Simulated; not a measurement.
Q: These are the eigenvalues of the occupied orbitals of an atom or ion with whole-number occupations (eV). Method: scalar-relativistic Kohn-Sham, exchange-only LDA, spin-polarised, spherical densities, finite nucleus; Fermi nuclear charge, rms radius of each element as measured or else 0.836 A^(1/3) + 0.57 fm; computed with a radial shooting solver on a logarithmic mesh with Libxc functionals.

1s: -222524.9
2s: -46588.43
2p: -33529.42
3s: -12660.99
3p: -9204.213
3d: -7338.630
4s: -3727.586
4p: -2611.934
4d: -1904.652
4f: -1277.886
5s: -1031.152
5p: -653.2520
5d: -389.8008
6s: -220.6458
5f: -153.3094
6p: -110.7551
6d: -34.8738
7s: -26.7367
7p: -6.1810

Which element is it, and in what charge state? The configuration may be excited. Open shells, if any, are filled with parallel spins first.

A: Z = 118, oganesson, charge 0: Og in [Rn] 5f14 6d10 7s2 7p6. The list shows which subshells hold electrons but not how many an open one holds; the 1s level, -8177.6 hartree, gives Z - s = 127.9 by -(Z - s)^2/2, which with screening and relativity narrows Z to a few neighbours, and the depths of the outer levels then fix element, charge and occupations together.

The calculation behind this took 3.3 s (wall time) on one thread (processor not recorded).
